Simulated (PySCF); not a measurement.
Cartesian coordinates in Å; atom numbers follow the order of the lines, from 1:
```xyz
12

Nb    0.0396   -0.0050   -0.9940
N     0.0000   -0.0024    0.7534
C     0.0170    0.0028    2.1698
H     0.6589   -0.8039    2.5663
H     0.4094    0.9576    2.5629
H    -0.9943   -0.1403    2.5919
O     1.8712    0.3404   -1.4645
H     2.1922    0.4042   -2.3702
O    -1.1116    1.3548   -1.6690
H    -1.6508    2.0286   -1.2472
O    -0.5406   -1.6994   -1.6444
H    -0.7755   -2.5203   -1.2042
```

PySCF calculation with shielding tensors at PBE0/pcSseg-1 (def2-TZVP on Nb) (GIAO) and geometry: PBE0-D3(BJ)/def2-SVP; no solvent, fast rotation and ring inversion assumed for equivalent nuclei, single conformer, scalar relativity only through the core potential.

References, each an isolated molecule treated in the same way: ¹³C, ¹H vs TMS; ¹⁵N vs NH3; ¹⁷O vs H2O.

| atoms | nucleus | count | δ (ppm) |
| --- | --- | --- | --- |
| C3 | ¹³C | 1 | ? |
| N2 | ¹⁵N | 1 | 373.8 |
| H8/H10/H12 | ¹H | 3 | 5.77 |
| H4/H5/H6 | ¹H | 3 | ? |
| O7/O9/O11 | ¹⁷O | 3 | 223.4 |

Fill in the missing shifts.

Results:


- C3: 51.0 ppm, carbon bonded to N, 3 H
- H4/H5/H6: 3.49 ppm, hydrogen on a carbon bonded to N

Nb is described by an effective core potential, so it has no shielding of its own here; spin–orbit effects on the atoms bonded to it, which can be large, are absent, and the values of these neighbours are rough. The OH or NH signal is concentration- and solvent-dependent in practice; the value given is the gas-phase one. Shifts are as computed, not scaled to solution data. Of 1309 compounds with measured shifts, 239 miss one by over three times the rms of a fit or turn the order of signals round; such compounds aren't used in these exercises. Experimental scales use liquid or dissolved standards, which lie at an offset from isolated NH3 (liquid NH3: subtract about 20 ppm) and H2O (liquid H2O: subtract about 36 ppm). Unscaled 15N shifts of sp2 nitrogen come out 20 to 40 ppm too high even then.

Run time: the PBE0/pcSseg-1 Nb:def2-TZVP NMR shielding run behind this (12 atoms in its input) took 28 s on one thread of Arm Neoverse V1, with a peak memory of 0.91 GiB. The host was shared with other jobs.
